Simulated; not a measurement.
The gradient vanishes at this geometry of C2H7FSi.

```xyz
11

C     -1.2995    -0.5694     0.0546
C     -0.3480     0.6177    -0.0783
Si     1.4492     0.1563     0.0329
F      1.8088    -0.8738    -1.1455
H     -1.1683    -1.0799     1.0122
H     -2.3435    -0.2543    -0.0102
H     -1.1271    -1.3052    -0.7342
H     -0.5107     1.1398    -1.0277
H     -0.5406     1.3581     0.7081
H      1.7489    -0.5302     1.3165
H      2.3307     1.3407    -0.1284
```
Charge 0, spin multiplicity 1.

### Question
Minimum or saddle, according to PBE0-D3(BJ)/def2-TZVP, restricted as run?

### Answer
Minimum. Harmonic wavenumbers (cm⁻¹): 86, 161, 218, 310, 579, 641, 722, 748, 856, 902, 960, 986 (the lowest ones). The finite-difference Hessian keeps the D3 coordination weights fixed.
